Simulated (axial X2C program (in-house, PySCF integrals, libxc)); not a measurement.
**Low determinants of PAt at the PBE0 level, two-component**

Computed with an axial X2C code built on PySCF integrals. Two-component (2c) means X2C with spin–orbit coupling and atomic mean-field two-electron Coulomb and Gaunt terms. Basis: At dyall-cv3z [12s14p10d5f1g], P dyall-v3z [8s7p2d1f] (cores contracted in-house); Gaussian nuclei, density fitting, unrestricted open shells. Masses: At 209.987 u, P 30.974 u.

Search at 2.511 Å (vertical energies from the lowest determinant):

| ΔE (eV) | state | electrons beyond evenly filled partner blocks | electrons in ±ω = 1/2, 3/2, 5/2, 7/2 |
| --- | --- | --- | --- |
| 0.00 | Ω = 1 | ω = -1/2, ω = 3/2 | 59 29 10 2 |
| 0.54 | Ω = 0 | none | 60 28 10 2 |
| 0.82 | Ω = 2 | ω = 1/2, ω = 3/2 | 59 29 10 2 |
| 1.20 | Ω = 0 | none | 58 30 10 2 |
| 2.69 | Ω = 1 | 2 × ω = 1/2 | 60 28 10 2 |
| 2.70 | Ω = 3 | 2 × ω = 3/2 | 60 28 10 2 |
| 3.44 | Ω = 1 | 2 × ω = 1/2 | 58 30 10 2 |

Lowest determinant, Ω = 1 (⟨Sz⟩ = 1.00, ⟨Lz⟩ = 0.00 at PBE0): Re = 2.505 Å, ωe = 321.0 cm⁻¹.

The determinant in row 2 of the search, Ω = 0 (closed shell), was followed along the bond at PBE0; measured from the minimum of the lowest determinant it gives:

Te = 0.514 eV (4147 cm⁻¹), Re = 2.447 Å, ωe = 361.4 cm⁻¹.

Problem. Compare the bond of the determinant in row 2 with that of the lowest one.

Solution. At PBE0 its Re is 0.058 Å shorter and its force constant, which goes as ωe², is 1.27 times that of the lowest determinant. T0 ≈ Te + Δωe/2 = 4147 + (20) = 4167 cm⁻¹.

The search compares states at one distance, so a state with another bond length can lie lower; it is not exhaustive and yields mostly the lowest determinant of each block pattern, so other components and higher states of one pattern are missing. These are energies of single determinants, not of spin-adapted states; PBE0 term energies can be off by some tenths of an eV, and the functional has no current term. Open-shell Ω = 0 determinants with evenly filled partner blocks cannot be reached by this program, so the Ω shown need not be the lowest component. The lowest determinant need not be the ground state where others lie within half an eV. A closed-shell Ω = 0 row of a π² shell mixes the 0⁺ component of the triplet with ¹Σ⁺ and matches no level; 0⁺ can lie lowest.

Cost: 3 timed runs behind this (inputs of 2 atoms) needed 10 to 66 s of wall time each, on one thread of Intel Xeon at 2.6 GHz (Ice Lake). The hosts were shared, so the times are rough.
